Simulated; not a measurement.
Saddle point of CH7AlOSi, closed shell (CH₇AlOSi ([CH3][Al]([OH])[SiH3]) → CH₇AlOSi ([OH][AlH][CH2][SiH3]); bonds formed: Al1–H4, Si2–C3; bonds broken: Al1–Si2, C3–H4), PBE0-D4/def2-TZVP structure:

Al1  (-0.870, 0.456, 0.563)
Si2  (1.211, -1.071, -0.145)
C3  (-1.275, 1.024, -1.130)
H4  (0.473, 0.383, -0.590)
O5  (-0.696, 0.999, 2.154)
H6  (1.184, -1.778, 1.170)
H7  (0.855, -2.013, -1.233)
H8  (2.596, -0.565, -0.324)
H9  (-1.140, 0.250, -1.888)
H10  (-1.912, 1.834, -1.484)
H11  (-0.425, 0.480, 2.907)
(Å)

Energies are electronic, without zero-point energy. Barriers and step energies count from the start structure reached by relaxing down the imaginary mode; all methods use the PBE0-D4 structures, on which another method's saddle can fall below an end. Program: an electronic-structure code. Basis: def2-TZVPP, with def2-QZVPP for the basis limit. Cores are frozen in the correlated methods. B3LYP uses VWN-RPA correlation. Extrapolation: Hartree–Fock as exp(−7.88 √X), correlation as X^−2.97.

| method | barrier (eV) | step energy (eV) |
| --- | --- | --- |
| SPW92 | 2.964 | 0.091 |
| PBE-D4 | 3.058 | 0.120 |
| BLYP-D4 | 3.065 | 0.031 |
| r2SCAN-D4 | 3.189 | 0.020 |
| B97M-V | 3.277 | -0.078 |
| PBE0-D4 | 3.359 | 0.069 |
| B3LYP-D4 | ? | 0.002 |
| r2SCAN0-D4 | ? | -0.006 |
| BHLYP-D4 | 3.654 | -0.052 |
| CAM-B3LYP-D4 | ? | -0.036 |
| wB97X-V | 3.640 | -0.020 |
| wB97M-V | 3.465 | -0.080 |
| B2PLYP | 3.366 | -0.021 |
| PBE-QIDH | 3.511 | -0.016 |
| RPA on PBE | 3.298 | -0.036 |
| HF | 4.164 | -0.093 |
| MP2 | 3.378 | -0.108 |
| CCSD | 3.551 | -0.028 |
| CCSD(T) | 3.364 | -0.021 |

Question: Fill in the withheld barriers. (An estimate is asked for; the value comes from the calculation.)

Answer: By the calculation: CAM-B3LYP-D4 3.535; B3LYP-D4 3.315; r2SCAN0-D4 3.418 eV. Each is the energy of the saddle less that of the start structure, by the same method.

For comparison, the barrier by CCSD(T) at an estimated basis limit (MP2 extrapolated from triple and quadruple zeta, plus CCSD(T) − MP2 in triple zeta) is 3.345 eV.

T1 diagnostic: at most 0.017. The restricted Hartree–Fock reference is unstable towards an unrestricted one at one or more of these structures. A large double-excitation amplitude points to some diradical character; no triplet was computed.

Labels in which every atom is bracketed show which atoms are joined, not bond orders.

For scale, one of the runs: CCSD(T)/def2-TZVPP, 244 basis functions, launched by `dft run in.yaml --threads 4 --pin off --events-out ev --progress --plain --max-ram 9574MiB`. The run took 81 s on 4 CPU threads of an Arm Neoverse V1 (shared host), with 4.5 GiB of host memory at its peak.
